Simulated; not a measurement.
Basis sets compared for fac-W(CS)3(CO)3 (WC₆S₃O₃). Charge 0, multiplicity 1. Geometry PBE-D4/def2-SVP. The program on 4 threads of Arm Neoverse V2 on a shared host; times are rough, and most runs start from earlier orbitals.

```xyz
13

W     0.0578    0.0163    0.0342
C    -1.0430    1.2919   -1.1111
S    -1.9111    2.2429   -1.9960
C     1.1697   -1.3386    1.2150
O     1.7599   -2.0987    1.8558
C    -0.1064   -1.3962   -1.4246
S    -0.2699   -2.4711   -2.5466
C     0.1810    1.4926    1.5416
O     0.2214    2.3057    2.3624
C    -1.6646   -0.6836    0.8672
S    -3.0005   -1.2242    1.4708
C     1.8254    0.7361   -0.8737
O     2.7804    1.1270   -1.3950
```

In the def2 sets W takes a core potential; there is no spin–orbit coupling.

| level | functions | energy (Eh) | HOMO (eV) | LUMO (eV) | wall time |
| --- | --- | --- | --- | --- | --- |
| PBE-D4/def2-SVP | 212 | -1714.3800 | -5.89 | -3.20 | 4.1 s |
| PBE0-D4/def2-SVP | 212 | -1714.3589 | -6.69 | -2.53 | 6.5 s |

Problem. Estimate the rows for PBE-D4/def2-TZVP (with forces), PBE0-D4/def2-TZVP.

Solution. 
```tsv
level	functions	energy (Eh)	HOMO (eV)	LUMO (eV)	wall time
PBE-D4/def2-TZVP (with forces)	430	-1715.3350	-5.99	-3.35	11 s
PBE0-D4/def2-TZVP	430	-1715.3149	-6.72	-2.62	23 s
```
